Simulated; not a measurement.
Results of a calculation; reference values are marked as such.
All-electron atom: In28+ in [Ar] 3d3. Level of theory: scalar-relativistic Kohn-Sham, SCAN, spin-polarised, spherical densities, finite nucleus; open shells are filled with parallel spins first (spin-orbit coupling, left out, can overturn this in heavy ions); meta-GGA in the generalised Kohn-Sham scheme; Fermi nuclear charge, rms radius 4.6156 fm (a radial shooting solver on a logarithmic mesh with Libxc functionals).

Radial electron density D(r) = 4 pi r^2 rho(r):

| r (bohr) | D(r) (e/bohr) | spin D(r) |
|---|---|---|
| 0.001463 | 2.829 | -0.000140 |
| 0.00165 | 3.476 | -0.000172 |
| 0.00186 | 4.260 | -0.000211 |
| 0.002097 | 5.208 | -0.000257 |
| 0.002365 | 6.347 | -0.000313 |
| 0.002666 | 7.710 | -0.000380 |
| 0.003006 | 9.331 | -0.000459 |
| 0.003389 | 11.24 | -0.000552 |
| 0.003821 | 13.48 | -0.000660 |
| 0.004309 | 16.08 | -0.000784 |
| 0.004858 | 19.07 | -0.000926 |
| 0.005477 | 22.45 | -0.00109 |
| 0.006176 | 26.24 | -0.00126 |
| 0.007019 | 30.68 | -0.00146 |
| 0.007914 | 35.18 | -0.00166 |
| 0.008923 | 39.89 | -0.00186 |
| 0.01006 | 44.69 | -0.00205 |
| 0.01134 | 49.39 | -0.00220 |
| 0.01279 | 53.77 | -0.00231 |
| 0.01442 | 57.57 | -0.00231 |
| 0.01626 | 60.55 | -0.00215 |
| 0.01833 | 62.48 | -0.00171 |
| 0.02067 | 63.21 | -0.000788 |
| 0.0233 | 62.73 | 0.000966 |
| 0.02628 | 61.20 | 0.00420 |
| 0.02963 | 59.01 | 0.0101 |
| 0.0334 | 56.73 | 0.0207 |
| 0.03766 | 55.08 | 0.0395 |
| 0.04246 | 54.79 | 0.0722 |
| 0.04788 | 56.38 | 0.128 |
| 0.05398 | 60.01 | 0.222 |
| 0.06086 | 65.25 | 0.375 |
| 0.06862 | 71.07 | 0.619 |
| 0.07737 | 75.91 | 0.992 |
| 0.08724 | 78.10 | 1.54 |
| 0.09836 | 76.38 | 2.31 |
| 0.1109 | 70.47 | 3.33 |
| 0.125 | 61.34 | 4.62 |
| 0.141 | 51.18 | 6.16 |
| 0.159 | 42.67 | 7.84 |
| 0.1792 | 37.91 | 9.44 |
| 0.2021 | 37.48 | 10.7 |
| 0.2278 | 40.02 | 11.4 |
| 0.2569 | 42.79 | 11.2 |
| 0.2896 | 42.88 | 10.2 |
| 0.3292 | 38.35 | 8.32 |
| 0.3712 | 30.38 | 6.16 |
| 0.4185 | 20.94 | 4.06 |
| 0.4718 | 12.39 | 2.35 |
| 0.532 | 6.209 | 1.18 |
| 0.5998 | 2.590 | 0.500 |
| 0.6763 | 0.8825 | 0.178 |
| 0.7625 | 0.2404 | 0.0514 |
| 0.8597 | 0.05108 | 0.0118 |
| 0.9694 | 0.008237 | 0.00211 |
| 1.093 | 0.0009765 | 0.000280 |

D(r) has 3 maxima, at r = 0.0208, 0.0879, 0.274 bohr, and minima at 0.0408, 0.193 bohr, inside which lie 2.00, 10.87 electrons.

Cost: the run behind this needed 0.19 s on one thread (processor not recorded).
